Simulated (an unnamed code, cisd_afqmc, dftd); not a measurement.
Species: C₃H₈S₂, charge 0, singlet. C3H8S2 (SMILES SCCCS).
B3LYP-D3(BJ)/def2-TZVP minimum from the unnamed code:
```xyz
13

S     -2.2824     1.2762    -0.0984
C     -0.9520     0.0565    -0.3635
C     -0.1133    -0.2257     0.8750
C      1.0406    -1.1918     0.6174
S      2.3059    -0.5860    -0.5587
H     -2.9747     0.5701     0.8117
H     -0.3322     0.4902    -1.1481
H     -1.3814    -0.8638    -0.7621
H     -0.7508    -0.6574     1.6537
H      0.2713     0.7149     1.2754
H      0.6768    -2.1176     0.1673
H      1.5323    -1.4604     1.5515
H      2.7300     0.4464     0.1896
```

Property: enthalpy of formation at 298 K (by atomisation, with harmonic B3LYP-D3(BJ) thermal terms and the atoms' measured values of the G2/97 table; no spin-orbit terms), in kcal/mol. UHF or UKS for unpaired electrons; spin-orbit terms are left out. Correlated methods leave the cores frozen. Rows without X2C or -DK are non-relativistic. The Monte Carlo rows (phaseless AFQMC, CISD trial, step 0.005/hartree) carry one-sigma bars that omit the constraint's bias. Outlying blocks are dropped, and bars are widened where a walk drifts. Over all cases where full CI ran beside it in this data, AFQMC minus full CI had a median of +0.1 mEh and passed +0.4 mEh in a tenth of the cases. CBS(X,Y): correlation extrapolated as X^-3, Hartree-Fock from the larger set. A bracket is a step between two methods taken in the basis named. The functionals are non-relativistic, so their misses hold any scalar relativity. Double hybrids freeze cores in their MP2 part. '+ core + X2C': CCSD(T) terms for core correlation (cc-pwCVTZ, 1s frozen past Ne) and scalar relativity (cc-pVTZ-DK). Where a partner has so few electrons that a lower coupled-cluster level is exact, that level stands in.

```
level                                                                                  program  enthalpy of formation at 298 K (kcal/mol)
-------------------------------------------------------------------------  -------------------  -----------------------------------------
PBE0-D4/def2-TZVPD                                                             unnamed + dftd4                                      -14.6
B2PLYP-D3(BJ)/def2-TZVPD                                                       unnamed + dftd3                                        5.3
B2GP-PLYP/def2-TZVPD                                                                   unnamed                                       12.9
MP2/CBS(cc-pV(T+d)Z,cc-pV(Q+d)Z)                                                       unnamed                                      -19.6
CCSD/cc-pV(D+d)Z                                                                       unnamed                                       85.8
CCSD(T)/CBS(cc-pV(T+d)Z,cc-pV(Q+d)Z)                                                   unnamed                                       -8.3
CCSD(T)/CBS(cc-pV(T+d)Z,cc-pV(Q+d)Z) + core + X2C                                      unnamed                                      -11.0
AFQMC/CISD/cc-pV(T+d)Z                                                              cisd_afqmc                                 20.5 ± 0.4
CCSD(T)/CBS(cc-pV(T+d)Z,cc-pV(Q+d)Z) + [AFQMC/CISD - CCSD(T)]/cc-pV(T+d)Z  unnamed + cisd_afqmc                                 -8.1 ± 0.4
```
